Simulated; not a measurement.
Consider the redistribution: `C[O][GaH][SH]` + `[CH3][Al]([CH3])[F]` → `[CH3][GaH][SH]` + `C[O][Al]([CH3])[F]`.

Program: an electronic-structure code. Geometries: PBE0-D4/def2-TZVP. ΔE: electronic, gas phase. CCSD(T)/CBS adds triple-zeta CCSD(T) − MP2 to the extrapolated MP2 energy (def2 sets, frozen cores). Functionals use def2-TZVPP. B3LYP here is the variant with VWN-RPA as its local correlation; programs differ in this. For Ga outer-core shells are correlated without core-valence functions, which leaves a few kJ/mol of doubt a bond. Scalar relativity is left out up to krypton. One conformer a species, not always the lowest.

`C[O][GaH][SH]`:

Cartesian coordinates in Å:
```
C -0.321 1.284 -0.237
O 0.079 0.618 0.930
Ga 0.461 -1.119 1.014
S 0.291 -2.295 -0.837
H -1.259 0.885 -0.646
H -0.487 2.338 0.003
H 0.440 1.238 -1.027
H 0.889 -1.708 2.379
H -0.094 -1.241 -1.577
```

`[CH3][Al]([CH3])[F]`:

```xyz
10

C    -0.012    0.226   -1.740
Al    0.517   -0.383    0.027
C    -0.359    0.054    1.705
F     1.841   -1.377    0.127
H     0.667   -0.123   -2.521
H    -1.020   -0.124   -1.988
H    -0.046    1.320   -1.785
H    -0.707   -0.852    2.211
H    -1.219    0.715    1.571
H     0.337    0.544    2.393
```

`[CH3][GaH][SH]`:

Z-matrix (Å, degrees):
```
C
Ga 1 1.960
H 1 1.090 2 112.0
H 1 1.093 2 110.0 3 121.2
H 1 1.093 2 109.8 3 -120.9
S 2 2.208 1 119.9 3 2.7
H 2 1.564 1 126.4 3 -177.5
H 6 1.343 2 95.1 1 -0.1
```

`C[O][Al]([CH3])[F]`:

```xyz
11

C    -1.264    1.632   -0.920
O    -0.714    0.413   -0.514
Al    0.587   -0.083    0.422
C     0.967   -1.952    0.710
F     1.543    1.085    1.099
H    -1.268    1.696   -2.013
H    -2.301    1.709   -0.575
H    -0.709    2.493   -0.530
H     1.960   -2.211    0.330
H     0.966   -2.192    1.777
H     0.234   -2.591    0.214
```

Question: Is it downhill or uphill in electronic energy at CCSD(T)/CBS, and by how much? (Best estimate.)

Answer: the program gave: Downhill: ΔE = -73.0 kJ/mol.

Question: What do these levels give: revPBE-D4, BLYP-D4, B97M-V, BLYP, B3LYP, LC-ωPBE, RPA@PBE/def2-TZVPP, MP2/def2-SVP, CCSD/def2-SVP, CCSD(T)/def2-TZVPP, HF/def2-QZVPP, MP2/CBS(def2)? (An estimate is asked.)

Answer: The calculation gave: revPBE-D4 -63.1, BLYP-D4 -67.3, B97M-V -66.1, BLYP -70.1, B3LYP -73.6, LC-ωPBE -71.8, RPA@PBE/def2-TZVPP -70.4, MP2/def2-SVP -67.4, CCSD/def2-SVP -67.8, CCSD(T)/def2-TZVPP -71.2, HF/def2-QZVPP -79.0, MP2/CBS(def2) -74.9 kJ/mol.

Question: What do rigid-rotor, harmonic-oscillator terms from PBE0-D4/def2-TZVP frequencies (298.15 K, 1 bar) make of the CCSD(T)/CBS value? (Estimate.)

Answer: the program gave: ΔZPE = +2.9 kJ/mol, ΔH = -70.3 kJ/mol, ΔS = -4 J/(mol·K), ΔG = -69.0 kJ/mol. Modes under 50 cm⁻¹ make the entropy rough.

Largest T1 diagnostic among the species: 0.014.

In def2-TZVPP, CCSD(T) changes the Hartree–Fock value by +7.8 kJ/mol (the triples alone add +2.6 kJ/mol) and MP2 changes it by +6.0 kJ/mol. From BLYP to BHLYP (50 % exact exchange), in def2-TZVPP and without D4, ΔE moves by −7.1 kJ/mol.

Wall times of runs on species here (8 to 11 atoms): LC-wPBE/def2-TZVPP single point (2 runs), 1.8 to 2.5 s each on 4 threads; BLYP-D4/def2-TZVPP single point (4 runs), 1.4 to 2.7 s each on 2 to 4 threads; PBE0-D4/def2-TZVPP single point (4 runs), 1.9 to 3.9 s each on 2 to 4 threads; B97M-V/def2-TZVPP single point (4 runs), 6.5 to 12 s each on 2 to 4 threads; PBE0-D4/def2-TZVP relaxation (4 runs), 20 to 83 s each on 2 to 4 threads; PBE0-D4/def2-TZVP vibrational analysis (4 runs), 1.7 to 2.5 min each on 2 to 4 threads. The processor was Arm Neoverse V2 (where recorded). Some hosts were shared, so the times are rough. The program was a development build.
